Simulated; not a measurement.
Sr II, 37 electrons, occupied as [Kr] 5s1. All-electron calculation, Dirac Kohn-Sham, PBE, spin-unpolarised, spherical densities, point nucleus. Program: a radial shooting solver on a logarithmic mesh with Libxc functionals.

Unscreened Slater integrals over Kohn-Sham orbitals (eV). Large and small components are both included. Empty in this configuration: 4d3/2.

F0(5s1/2,5s1/2): 6.2853
F0(5s1/2,4p3/2): 7.8714
G1(5s1/2,4p3/2): 0.61195
F0(5s1/2,4p1/2): 7.8896
G1(5s1/2,4p1/2): 0.58252
F0(5s1/2,4s1/2): 7.9897
G0(5s1/2,4s1/2): 0.35816
F0(5s1/2,4d3/2): 7.0954
G2(5s1/2,4d3/2): 2.3254
F0(4p3/2,4p3/2): 15.618
F2(4p3/2,4p3/2): 8.1880
F0(4p3/2,4p1/2): 15.781
G2(4p3/2,4p1/2): 8.2642
F0(4p3/2,4s1/2): 16.698
G1(4p3/2,4s1/2): 11.161
F0(4p3/2,4d3/2): 11.046
F2(4p3/2,4d3/2): 4.7589
G1(4p3/2,4d3/2): 5.5171
G3(4p3/2,4d3/2): 3.2965
F0(4p1/2,4p1/2): 15.951
F0(4p1/2,4s1/2): 16.905
G1(4p1/2,4s1/2): 11.410
F0(4p1/2,4d3/2): 11.102
G1(4p1/2,4d3/2): 5.4047
F0(4s1/2,4s1/2): 18.069
F0(4s1/2,4d3/2): 11.411
G2(4s1/2,4d3/2): 3.5037
F0(4d3/2,4d3/2): 8.9347
F2(4d3/2,4d3/2): 4.2961

Time and hardware: the calculation behind this took 0.1 s of wall time on one thread (processor not recorded).
